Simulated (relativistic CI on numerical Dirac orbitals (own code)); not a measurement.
**Inner-shell lines of Bk LXXVI**

Computed by Dirac-Coulomb-Breit CI, orbitals from a KLI potential per configuration, model QED, unscaled Slater integrals (own radial code, finite nucleus).

Configurations in the expansion (outside the closed core 1s2 2p6 3s2 3p6): 2s2.3d4, 2s.3d4.4p. Levels of other configurations are missing.

The table holds the strongest lines. The upper levels have an inner-shell vacancy. Auger decay, open to those above the ionisation limit, is not computed, and radiative decays to configurations outside the model are missing too. Absolute energies can be off by a few tenths of a per cent, so close lines can change order. LS names give the leading component, which can be well under half, for lower levels too. Brackets number the levels in order of energy.

| λ (Å) | Upper | Lower | A (s⁻¹) | gA (s⁻¹) |
| --- | --- | --- | --- | --- |
| 0.491175 | 2s.3d4.4p 3G°_5 [39] | 2s2.3d4 1G_4 [3] | 4.89e+14 | 5.38e+15 |
| 0.491073 | 2s.3d4.4p 5I°_6 [61] | 2s2.3d4 3H_5 [10] | 4.21e+14 | 5.47e+15 |
| 0.491069 | 2s.3d4.4p 5F°_5 [58] | 2s2.3d4 3H_4 [8] | 4.06e+14 | 4.46e+15 |
| 0.491048 | 2s.3d4.4p 3I°_7 [64] | 2s2.3d4 1I_6 [11] | 4.90e+14 | 7.35e+15 |
| 0.491007 | 2s.3d4.4p 3G°_5 [93] | 2s2.3d4 3F_4 [17] | 4.86e+14 | 5.34e+15 |
| 0.490993 | 2s.3d4.4p 3H°_5 [71] | 2s2.3d4 3G_4 [14] | 3.56e+14 | 3.92e+15 |
| 0.490927 | 2s.3d4.4p 3H°_6 [66] | 2s2.3d4 1I_6 [11] | 2.66e+14 | 3.46e+15 |
| 0.490894 | 2s.3d4.4p 3H°_6 [141] | 2s2.3d4 3G_5 [23] | 3.63e+14 | 4.73e+15 |
| 0.490884 | 2s.3d4.4p 3F°_3 [101] | 2s2.3d4 1D_2 [18] | 4.89e+14 | 3.43e+15 |
| 0.490858 | 2s.3d4.4p 3G°_3 [95] | 2s2.3d4 3F_2 [16] | 4.79e+14 | 3.35e+15 |
| 0.490858 | 2s.3d4.4p 5F°_5 [134] | 2s2.3d4 5D_4 [20] | 4.37e+14 | 4.81e+15 |
| 0.490854 | 2s.3d4.4p 3I°_7 [142] | 2s2.3d4 3H_6 [22] | 4.90e+14 | 7.36e+15 |
| 0.490791 | 2s.3d4.4p 5D°_4 [138] | 2s2.3d4 5D_3 [21] | 3.78e+14 | 3.40e+15 |
| 0.490762 | 2s.3d4.4p 3G°_4 [168] | 2s2.3d4 3F_3 [29] | 3.44e+14 | 3.10e+15 |
| 0.490756 | 2s.3d4.4p 3H°_6 [144] | 2s2.3d4 3H_6 [22] | 2.46e+14 | 3.20e+15 |
| 0.490746 | 2s.3d4.4p 3G°_5 [167] | 2s2.3d4 1G_4 [28] | 4.84e+14 | 5.33e+15 |
| 0.490722 | 2s.3d4.4p 3F°_4 [154] | 2s2.3d4 3D_3 [26] | 4.35e+14 | 3.91e+15 |
| 0.490599 | 2s.3d4.4p 3G°_5 [268] | 2s2.3d4 3F_4 [32] | 4.93e+14 | 5.43e+15 |
| 0.490554 | 2s.3d4.4p 3D°_3 [99] | 2s2.3d4 3F_4 [17] | 4.85e+14 | 3.40e+15 |
| 0.490487 | 2s.3d4.4p 3D°_3 [277] | 2s2.3d4 3P_2 [33] | 4.58e+14 | 3.21e+15 |
| 0.490486 | 2s.3d4.4p 1H°_5 [85] | 2s2.3d4 1I_6 [11] | 3.68e+14 | 4.04e+15 |
| 0.490349 | 2s.3d4.4p 3I°_6 [156] | 2s2.3d4 3H_6 [22] | 2.37e+14 | 3.09e+15 |
| 0.490284 | 2s.3d4.4p 3F°_4 [159] | 2s2.3d4 3G_5 [23] | 4.28e+14 | 3.85e+15 |
| 0.490142 | 2s.3d4.4p 3D°_3 [279] | 2s2.3d4 3F_4 [32] | 4.96e+14 | 3.47e+15 |
| 0.481588 | 2s.3d4.4p 3H°_6 [203] | 2s2.3d4 1I_6 [11] | 3.01e+14 | 3.91e+15 |
| 0.481538 | 2s.3d4.4p 3G°_5 [204] | 2s2.3d4 1I_6 [11] | 3.42e+14 | 3.76e+15 |
| 0.481459 | 2s.3d4.4p 3F°_4 [303] | 2s2.3d4 3G_5 [23] | 3.63e+14 | 3.26e+15 |
| 0.481427 | 2s.3d4.4p 3G°_4 [137] | 2s2.3d4 3F_3 [5] | 3.45e+14 | 3.11e+15 |
| 0.481424 | 2s.3d4.4p 3H°_6 [305] | 2s2.3d4 3H_6 [22] | 3.05e+14 | 3.97e+15 |
| 0.481304 | 2s.3d4.4p 3H°_5 [243] | 2s2.3d4 3G_4 [14] | 3.41e+14 | 3.75e+15 |
| 0.481242 | 2s.3d4.4p 3I°_7 [231] | 2s2.3d4 1I_6 [11] | 3.61e+14 | 5.41e+15 |
| 0.481201 | 2s.3d4.4p 3G°_5 [270] | 2s2.3d4 3F_4 [17] | 3.63e+14 | 3.99e+15 |
| 0.48106 | 2s.3d4.4p 5F°_5 [311] | 2s2.3d4 5D_4 [20] | 3.21e+14 | 3.53e+15 |
| 0.481035 | 2s.3d4.4p 3I°_7 [327] | 2s2.3d4 3H_6 [22] | 3.54e+14 | 5.31e+15 |
| 0.480907 | 2s.3d4.4p 3G°_5 [383] | 2s2.3d4 3F_4 [32] | 3.50e+14 | 3.85e+15 |

The calculation behind this took 0.93 s of wall time on one thread (processor not recorded).
